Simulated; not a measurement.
Program: an electronic-structure code.

The input (input.yaml):

```yaml
crystal:
  lattice:
    - [8.004449, 0.0, 0.0]
    - [4.002224, 6.932056, 0.0]
    - [0.0, 0.0, 18.884753]
  atoms:
    - { symbol: H, position: [0.1666667, 0.1666667, 0.0529528] }
    - { symbol: H, position: [0.6666667, 0.1666667, 0.0529528] }
    - { symbol: H, position: [0.1666667, 0.6666667, 0.0529528] }
    - { symbol: H, position: [0.6666667, 0.6666667, 0.0529528] }
    - { symbol: Ge, position: [0.1666667, 0.1666667, 0.1350296] }
    - { symbol: Ge, position: [0.6666667, 0.1666667, 0.1350296] }
    - { symbol: Ge, position: [0.1666667, 0.6666667, 0.1350296] }
    - { symbol: Ge, position: [0.6666667, 0.6666667, 0.1350296] }
    - { symbol: Ge, position: [-0.16644024, 0.33210554, 0.17948901] }
    - { symbol: Ge, position: [0.33327928, 0.33330411, 0.17677503] }
    - { symbol: Ge, position: [-0.16650469, 0.83430681, 0.17947443] }
    - { symbol: Ge, position: [0.33305582, 0.83345389, 0.1755867] }
    - { symbol: Ge, position: [-0.15288479, 0.31357542, 0.31184634] }
    - { symbol: Ge, position: [0.33369124, 0.33297353, 0.30759036] }
    - { symbol: Ge, position: [-0.15268385, 0.8389145, 0.31180788] }
    - { symbol: Ge, position: [0.30945764, 0.84502168, 0.30508678] }
    - { symbol: Ge, position: [-0.00467049, 0.00218954, 0.37841617] }
    - { symbol: Ge, position: [0.50188127, -0.00719938, 0.34178568] }
    - { symbol: Ge, position: [-0.00157665, 0.50061164, 0.3490185] }
    - { symbol: Ge, position: [0.50177426, 0.50490093, 0.34182733] }
    - { symbol: Cl, position: [0.46378646, 0.00190183, 0.46399418] }
    - { symbol: Cl, position: [-0.00552508, 0.50305281, 0.46603558] }
    - { symbol: Cl, position: [0.46373139, 0.53513163, 0.46399939] }
    - { symbol: Cu, position: [0.26906324, -0.13401363, 0.45049554] }
basis:
  ecutwfc: 420.0
kpoints:
  mp_grid: { grid: [2, 2, 1] }
hamiltonian:
  xc: pbe
  pseudopotentials: { kind: paw, paw: { folder: soft_1 } }
scf:
  occupations: { method: gaussian, width: 0.05 }
  lower_state_search: "off"
neb:
  images: 3
  f_tol: 0.05
  initial_path: idpp
  max_iterations: 80
  constraints: [{ sites: [0, 1, 2, 3, 4, 5, 6, 7] }]
  final_atoms:
    - { symbol: H, position: [0.1666667, 0.1666667, 0.0529528] }
    - { symbol: H, position: [0.6666667, 0.1666667, 0.0529528] }
    - { symbol: H, position: [0.1666667, 0.6666667, 0.0529528] }
    - { symbol: H, position: [0.6666667, 0.6666667, 0.0529528] }
    - { symbol: Ge, position: [0.1666667, 0.1666667, 0.1350296] }
    - { symbol: Ge, position: [0.6666667, 0.1666667, 0.1350296] }
    - { symbol: Ge, position: [0.1666667, 0.6666667, 0.1350296] }
    - { symbol: Ge, position: [0.6666667, 0.6666667, 0.1350296] }
    - { symbol: Ge, position: [-0.16650467, 0.33430681, 0.17947443] }
    - { symbol: Ge, position: [0.33305584, 0.33345389, 0.1755867] }
    - { symbol: Ge, position: [-0.16644022, 0.83210554, 0.17948901] }
    - { symbol: Ge, position: [0.3332793, 0.83330411, 0.17677503] }
    - { symbol: Ge, position: [-0.15268383, 0.3389145, 0.31180788] }
    - { symbol: Ge, position: [0.30945766, 0.34502168, 0.30508678] }
    - { symbol: Ge, position: [-0.15288477, 0.81357542, 0.31184634] }
    - { symbol: Ge, position: [0.33369126, 0.83297353, 0.30759036] }
    - { symbol: Ge, position: [-0.00157663, 0.00061164, 0.3490185] }
    - { symbol: Ge, position: [0.50177428, 0.00490093, 0.34182733] }
    - { symbol: Ge, position: [-0.00467047, 0.50218954, 0.37841617] }
    - { symbol: Ge, position: [0.50188129, 0.49280062, 0.34178568] }
    - { symbol: Cl, position: [0.46373141, 0.03513163, 0.46399939] }
    - { symbol: Cl, position: [0.46373141, 0.03513163, 0.46399939] }
    - { symbol: Cl, position: [0.46378648, 0.50190183, 0.46399418] }
    - { symbol: Cu, position: [0.26906326, 0.36598637, 0.45049554] }
  order_check: true
```

Run as:

```bash
$ dft run input.yaml --threads 4 --pin off --max-ram 10240MiB --backend cpu --events-out ev --progress --plain --runs-dir out
```

What happens?

The program refused the input.

```
Error: invalid value for `neb.final_atoms`: atoms 20 and 21 coincide, 0.00e0 Å apart — within crystal.symmetry.tolerance (1e-5 of a cell vector) on every axis, the bar that crystal.atoms meet: set the two apart
```
